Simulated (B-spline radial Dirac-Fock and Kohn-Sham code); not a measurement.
**The I-like isoelectronic sequence (53 electrons), Z = 74 to 89**

Model: Dirac-Fock energy differences between relaxed states, corrected for Breit and QED terms. Program: an atomic code on a B-spline grid. Binding energies in eV, tabulated ground configurations ([Kr] 4d10 4f7 throughout). The model has no electron correlation.

| ion | 3s | 3p1/2 | 3p3/2 | 4p1/2 | outermost level | NIST ionisation energy |
| --- | --- | --- | --- | --- | --- | --- |
| W²¹⁺ | 3433.6 | 3185.1 | 2891.4 | 1066.2 | 589.7 (4f) | 594.5 ± 1.5 |
| Re²²⁺ | 3593.1 | 3338.8 | 3024.9 | 1134.9 | 640.0 (4f) | 670 ± 30 |
| Os²³⁺ | 3757.2 | 3497.0 | 3161.6 | 1205.8 | 692.1 (4f) | 720 ± 40 |
| Ir²⁴⁺ | 3925.9 | 3659.7 | 3301.7 | 1279.0 | 746.0 (4f) | 770 ± 40 |
| Pt²⁵⁺ | 4099.3 | 3827.0 | 3445.2 | 1354.4 | 801.6 (4f) | 820 ± 40 |
| Au²⁶⁺ | 4277.4 | 3998.9 | 3591.9 | 1432.1 | 859.0 (4f) | 870 ± 40 |
| Hg²⁷⁺ | 4460.3 | 4175.6 | 3742.0 | 1512.2 | 918.2 (4f) | 930 ± 50 |
| Tl²⁸⁺ | 4648.0 | 4357.0 | 3895.4 | 1594.6 | 979.1 (4f) | 990 ± 50 |
| Pb²⁹⁺ | 4840.7 | 4543.3 | 4052.2 | 1679.3 | 1041.7 (4f) | 1050 ± 50 |
| Bi³⁰⁺ | 5038.3 | 4734.5 | 4212.3 | 1766.5 | 1106.1 (4f) | 1120 ± 60 |
| Po³¹⁺ | 5241.1 | 4930.7 | 4375.7 | 1856.0 | 1172.2 (4f) | 1180 ± 60 |
| At³²⁺ | 5449.1 | 5132.1 | 4542.5 | 1948.0 | 1240.1 (4f) | 1250 ± 60 |
| Rn³³⁺ | ? | ? | ? | ? | ? | ? |
| Fr³⁴⁺ | 5880.7 | 5550.4 | 4886.2 | 2139.4 | 1381.0 (4f) | 1380 ± 70 |
| Ra³⁵⁺ | 6104.7 | 5767.5 | 5063.1 | 2238.9 | 1454.1 (4f) | 1460 ± 70 |
| Ac³⁶⁺ | 6334.4 | 5990.2 | 5243.3 | 2341.0 | 1528.8 (4f) | 1530 ± 80 |

Question: Fill in the row of Rn³³⁺.

Answer: 3s 5662.1, 3p1/2 5338.6, 3p3/2 4712.6, 4p1/2 2042.4, outermost 1309.7 (4f), NIST 1310 ± 70 eV.

NIST's values are for the lowest levels; a dash marks a value that is missing or belongs to another shell. Their kind here: semi-empirical, theoretical. Where a p, d or f shell is open in either ion the computed value averages over both j values and all terms, while the table refers to the lowest levels; that difference holds spin-orbit splitting (largest in heavy or highly charged ions), term energies where several electrons share open shells, and correlation, and it can reach 10 % or more.
